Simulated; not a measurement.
Ionisation ladder of palladium, from Pd to Pd11+. Each ion is in the ground configuration listed by NIST, and IE = E(next ion) - E(this ion). All-electron calculation, scalar-relativistic Kohn-Sham, PBE, spin-polarised, spherical densities, finite nucleus; open shells are filled with parallel spins first (spin-orbit coupling, left out, can overturn this in heavy ions); Fermi nuclear charge, rms radius 4.5318 fm. Program: a radial shooting solver on a logarithmic mesh with Libxc functionals.

| species | configuration | E (hartree) | IE, Delta-SCF (eV) | IE, NIST (eV) | kind | error (eV) |
|---|---|---|---|---|---|---|
| Pd | [Kr] 4d10 | -5045.79436 | 8.949 | 8.337 | exp. | +0.612 |
| Pd+ | [Kr] 4d9 | -5045.46550 | 20.252 | 19.4 | semi-emp. | +0.822 |
| Pd2+ | [Kr] 4d8 | -5044.72125 | 33.285 | 32.930 | semi-emp. | +0.355 |
| Pd3+ | [Kr] 4d7 | -5043.49806 | 47.636 | 46 | theory | +1.636 |
| Pd4+ | [Kr] 4d6 | -5041.74748 | 63.044 | 61 | theory | +2.044 |
| Pd5+ | [Kr] 4d5 | -5039.43066 | 84.657 | 84 | theory | +0.557 |
| Pd6+ | [Kr] 4d4 | -5036.31958 | 102.67 | 101 | theory | +1.7 |
| Pd7+ | [Kr] 4d3 | -5032.54652 | 121.47 | 120 | theory | +1.5 |
| Pd8+ | [Kr] 4d2 | -5028.08246 | 140.99 | 141 | theory | 0.0 |
| Pd9+ | [Kr] 4d1 | -5022.90129 | 161.13 | 160 | theory | +1.2 |
| Pd10+ | [Kr] | -5016.97979 | 240.14 | 238.6 | semi-emp. | +1.6 |
| Pd11+ | [Ar] 3d10 4s2 4p5 | -5008.15492 | 263.09 | 260 | theory | +3.1 |

Reference values: NIST Atomic Spectra Database (exp. = measured, semi-emp. = semi-empirical, theory = theoretical value adopted there). Errors are taken from the NIST values before rounding. The ionisation energy per charge of the ion left behind rises most, in proportion, at Pd10+ ([Kr]), from 16.113 to 21.831 eV. Against the entries that are not theoretical the mean signed error is +3.3 % and the largest +7.3 %. Open shells are spherical and high-spin; term and fine-structure splittings are not resolved.

Cost: 13 timed runs behind this took 0.12 to 2.7 s of wall time each (median 0.14 s), on one thread (processor not recorded).
